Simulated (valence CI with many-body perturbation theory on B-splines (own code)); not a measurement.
**E1 line list for Ts¹⁰⁴⁺**

Calculated by relativistic CI+MBPT: three valence electrons over a frozen Dirac-Fock core [Ne], a basis of 11 s, 11 p, 9 d, 7 f, 5 g, 2 h, 1 i functions for each j, with the one-electron correlation potential Σ1, the two-electron term Σ2, the three-electron term Σ3, Breit, model QED; selected CI, second order for the rest (own B-spline code, finite nucleus).

No measured spectrum was set against this ion. As an estimate, large intervals hold to a few tenths of a per cent, small ones and those within an open d or f shell to about a per cent. The start configuration was taken from a lighter ion of the sequence.

Lines 101 to 150 of 264 in falling wavelength, among levels below 80307 × 10³ cm⁻¹, chosen from the strongest by gf and those to the six lowest levels. Wavelengths and rates use the calculated energies. Electric multipoles are in the length gauge, E1 and E2 with the static RPA response of the core. Weak lines are less certain than strong ones. Lines between different terms over intervals too small for the method are left out, as are lines whose strength nearly cancels. The highest levels of a list are the least certain.

Levels are named by their leading jj configuration (3d3/2^4 stands for four electrons in 3d with j = 3/2), which in mixed levels can hold well under half, so a name can repeat and another be missing. Letters in brackets count levels of one name in rising energy.

| λ vac (nm) | Upper | Lower | A (s⁻¹) | S (a.u.) with core polarisation | S without |
| --- | --- | --- | --- | --- | --- |
| 0.2941 | (3p1/2 3p3/2 3d5/2) J=7/2 [a] | (3s 3p1/2 3d5/2) J=7/2 | 1.68e+13 | 1.69e-03 | 1.71e-03 |
| 0.2939 | (3p1/2 3p3/2^2) J=5/2 | (3s 3p1/2 3p3/2) J=3/2 [b] | 8.10e+13 | 6.09e-03 | 6.14e-03 |
| 0.2939 | (3p1/2 3p3/2 3d5/2) J=5/2 [a] | (3s 3p1/2 3d5/2) J=5/2 [b] | 8.03e+13 | 6.03e-03 | 6.09e-03 |
| 0.2939 | (3p1/2 3p3/2 3d3/2) J=3/2 [b] | (3s 3p1/2 3d3/2) J=3/2 [b] | 1.83e+13 | 9.18e-04 | 9.26e-04 |
| 0.2939 | (3s 3p3/2 3d5/2) J=3/2 [a] | (3s^2 3d5/2) J=5/2 | 2.83e+13 | 1.42e-03 | 1.43e-03 |
| 0.2938 | (3p1/2 3p3/2 3d3/2) J=5/2 [b] | (3s 3p1/2 3d3/2) J=3/2 [b] | 1.59e+14 | 1.20e-02 | 1.21e-02 |
| 0.2937 | (3p1/2 3p3/2 3d5/2) J=9/2 | (3s 3p1/2 3d5/2) J=7/2 | 9.20e+13 | 1.15e-02 | 1.16e-02 |
| 0.2936 | (3p1/2 3p3/2 3d3/2) J=5/2 [a] | (3s 3p1/2 3d3/2) J=5/2 | 4.56e+13 | 3.41e-03 | 3.45e-03 |
| 0.2934 | (3s 3p1/2 3d3/2) J=3/2 [a] | (3s 3p1/2^2) J=1/2 | 4.10e+12 | 2.04e-04 | 2.06e-04 |
| 0.2929 | (3p1/2 3p3/2^2) J=3/2 | (3s 3p1/2 3p3/2) J=3/2 [b] | 3.05e+13 | 1.51e-03 | 1.53e-03 |
| 0.2929 | (3p1/2 3d3/2 3d5/2) J=5/2 | (3p1/2^2 3d5/2) J=5/2 | 7.79e+12 | 5.79e-04 | 5.86e-04 |
| 0.2926 | (3p1/2 3p3/2 3d5/2) J=7/2 [b] | (3s 3p1/2 3d5/2) J=5/2 [b] | 1.51e+13 | 1.49e-03 | 1.50e-03 |
| 0.2925 | (3p1/2 3p3/2 3d3/2) J=3/2 [a] | (3s 3p1/2 3d3/2) J=5/2 | 5.90e+13 | 2.91e-03 | 2.94e-03 |
| 0.2925 | (3p1/2 3p3/2 3d5/2) J=5/2 [a] | (3s 3p1/2 3d5/2) J=7/2 | 2.39e+13 | 1.77e-03 | 1.79e-03 |
| 0.2924 | (3p1/2 3d3/2^2) J=5/2 | (3p1/2^2 3d3/2) J=3/2 | 6.32e+13 | 4.68e-03 | 4.74e-03 |
| 0.2924 | (3p1/2 3p3/2 3d5/2) J=5/2 [b] | (3s 3p1/2 3d5/2) J=3/2 | 5.51e+13 | 4.08e-03 | 4.12e-03 |
| 0.2924 | (3p1/2 3p3/2^2) J=1/2 | (3s 3p1/2 3p3/2) J=1/2 | 2.92e+13 | 7.21e-04 | 7.28e-04 |
| 0.2924 | (3s 3p3/2 3d3/2) J=3/2 [b] | (3s^2 3d3/2) J=3/2 | 1.30e+14 | 6.43e-03 | 6.49e-03 |
| 0.2922 | (3p1/2 3p3/2 3d5/2) J=5/2 [b] | (3s 3p1/2 3d5/2) J=5/2 [b] | 1.77e+13 | 1.31e-03 | 1.32e-03 |
| 0.2921 | (3p1/2 3p3/2 3d5/2) J=7/2 [a] | (3s 3p1/2 3d5/2) J=5/2 [a] | 1.68e+14 | 1.65e-02 | 1.67e-02 |
| 0.2921 | (3s 3p3/2 3d5/2) J=7/2 [b] | (3s^2 3d5/2) J=5/2 | 3.21e+14 | 3.16e-02 | 3.19e-02 |
| 0.2919 | (3s 3p1/2 3p3/2) J=3/2 [b] | (3s^2 3p1/2) J=1/2 | 7.57e+13 | 3.72e-03 | 3.75e-03 |
| 0.2919 | (3p1/2 3p3/2 3d3/2) J=3/2 [a] | (3p1/2^2 3p3/2) J=3/2 | 1.38e+13 | 6.75e-04 | 6.82e-04 |
| 0.2917 | (3p1/2 3p3/2^2) J=5/2 | (3s 3p1/2 3p3/2) J=5/2 | 3.13e+13 | 2.30e-03 | 2.32e-03 |
| 0.2916 | (3p1/2 3p3/2 3d3/2) J=1/2 [b] | (3s 3p1/2 3d3/2) J=1/2 | 6.90e+13 | 1.69e-03 | 1.70e-03 |
| 0.2915 | (3p1/2 3p3/2 3d3/2) J=7/2 | (3s 3p1/2 3d3/2) J=5/2 | 2.40e+14 | 2.34e-02 | 2.37e-02 |
| 0.2914 | (3p1/2 3p3/2 3d3/2) J=1/2 [a] | (3p1/2^2 3p3/2) J=3/2 | 5.05e+13 | 1.23e-03 | 1.25e-03 |
| 0.2913 | (3s 3p3/2 3d3/2) J=5/2 [b] | (3s^2 3d3/2) J=3/2 | 5.53e+14 | 4.05e-02 | 4.09e-02 |
| 0.2913 | (3p1/2^2 3p3/2) J=3/2 | (3s 3p1/2^2) J=1/2 | 4.44e+13 | 2.16e-03 | 2.18e-03 |
| 0.2912 | (3p1/2 3p3/2 3d5/2) J=1/2 | (3s 3p1/2 3d5/2) J=3/2 | 6.70e+13 | 1.63e-03 | 1.65e-03 |
| 0.2912 | (3p1/2 3p3/2 3d5/2) J=7/2 [b] | (3s 3p1/2 3d5/2) J=7/2 | 1.76e+13 | 1.72e-03 | 1.73e-03 |
| 0.2908 | (3p1/2 3p3/2 3d3/2) J=5/2 [a] | (3s 3p1/2 3d3/2) J=3/2 [a] | 8.68e+13 | 6.33e-03 | 6.39e-03 |
| 0.2908 | (3p1/2 3p3/2^2) J=1/2 | (3s 3p1/2 3p3/2) J=3/2 [b] | 1.64e+14 | 3.97e-03 | 4.01e-03 |
| 0.2908 | (3p1/2 3p3/2 3d5/2) J=5/2 [b] | (3s 3p1/2 3d5/2) J=7/2 | 3.16e+13 | 2.30e-03 | 2.32e-03 |
| 0.2907 | (3p1/2 3p3/2^2) J=3/2 | (3s 3p1/2 3p3/2) J=5/2 | 4.74e+13 | 2.30e-03 | 2.32e-03 |
| 0.2907 | (3p1/2 3p3/2 3d5/2) J=3/2 [a] | (3s 3p1/2 3d5/2) J=5/2 [a] | 4.58e+13 | 2.22e-03 | 2.25e-03 |
| 0.2904 | (3p1/2 3p3/2 3d5/2) J=3/2 [b] | (3s 3p1/2 3d5/2) J=5/2 [b] | 1.36e+14 | 6.56e-03 | 6.63e-03 |
| 0.2903 | (3s 3p1/2 3p3/2) J=1/2 | (3s^2 3p1/2) J=1/2 | 3.43e+14 | 8.27e-03 | 8.36e-03 |
| 0.2902 | (3s 3p3/2 3d3/2) J=3/2 [a] | (3s 3p1/2 3p3/2) J=3/2 [b] | 1.03e+13 | 4.97e-04 | 5.02e-04 |
| 0.2902 | (3s 3p3/2 3d3/2) J=1/2 [b] | (3s^2 3d3/2) J=3/2 | 4.18e+14 | 1.01e-02 | 1.02e-02 |
| 0.2901 | (3s 3p3/2^2) J=1/2 | (3s^2 3p3/2) J=3/2 | 2.52e+14 | 6.07e-03 | 6.13e-03 |
| 0.2900 | (3s 3d3/2 3d5/2) J=5/2 [a] | (3s 3p1/2 3d5/2) J=3/2 | 1.29e+13 | 9.30e-04 | 9.41e-04 |
| 0.2900 | (3s 3p3/2 3d3/2) J=1/2 [a] | (3s 3p1/2 3p3/2) J=3/2 [b] | 1.03e+14 | 2.47e-03 | 2.50e-03 |
| 0.2899 | (3s 3p3/2 3d5/2) J=3/2 [b] | (3s^2 3d5/2) J=5/2 | 3.15e+14 | 1.51e-02 | 1.53e-02 |
| 0.2897 | (3p1/2 3p3/2 3d3/2) J=3/2 [a] | (3s 3p1/2 3d3/2) J=3/2 [a] | 1.34e+14 | 6.43e-03 | 6.50e-03 |
| 0.2896 | (3s 3p3/2 3d5/2) J=5/2 [b] | (3s^2 3d5/2) J=5/2 | 2.94e+14 | 2.11e-02 | 2.14e-02 |
| 0.2895 | (3p1/2 3p3/2^2) J=5/2 | (3s 3p1/2 3p3/2) J=3/2 [a] | 2.30e+13 | 1.65e-03 | 1.67e-03 |
| 0.2893 | (3s 3p3/2^2) J=3/2 | (3s^2 3p3/2) J=3/2 | 5.10e+14 | 2.44e-02 | 2.46e-02 |
| 0.2893 | (3p1/2 3p3/2 3d3/2) J=1/2 [a] | (3s 3p1/2 3d3/2) J=3/2 [a] | 2.07e+14 | 4.95e-03 | 5.00e-03 |
| 0.2893 | (3s 3p3/2 3d3/2) J=5/2 [a] | (3s 3p1/2 3p3/2) J=3/2 [b] | 5.92e+13 | 4.24e-03 | 4.28e-03 |

Run time: the calculation behind this took 1.8 min of wall time on one thread of Intel Xeon at 2.8 GHz (Skylake/Cascade Lake). The host was shared, so the time is rough.
